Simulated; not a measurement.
Basis-set series for `BrB1C=C1`. Charge 0, multiplicity 1. Geometry: relaxed with PBE0-D4/def2-TZVP.

```tsv
functional	basis	functions	energy (Eh)	HOMO (eV)	LUMO (eV)
PBE0-D4	def2-TZVPP	169	-2676.00749	-7.60	-0.59
PBE0-D4	def2-QZVPP	320	-2676.06556	-7.61	-0.65
ωB97M-V	def2-TZVPP	169	-2676.24762	-9.78	1.61
ωB97M-V	def2-QZVPP	320	-2676.30301	-9.79	1.46
```

Give the rows for def2-SVP. (Estimate.)

The program gave:
```csv
functional,basis,functions,energy (Eh),HOMO (eV),LUMO (eV)
PBE0-D4,def2-SVP,84,-2675.58842,-7.50,-0.42
ωB97M-V,def2-SVP,84,-2675.82507,-9.66,1.93
```

Positive LUMOs are unbound and depend on the basis. Scalar relativity is left out up to krypton.

Wall-clock time of a run on this molecule: PBE0-D4/def2-TZVP vibrational analysis, 82 s. It ran on 2 threads of Arm Neoverse V1. Shared host; development build.
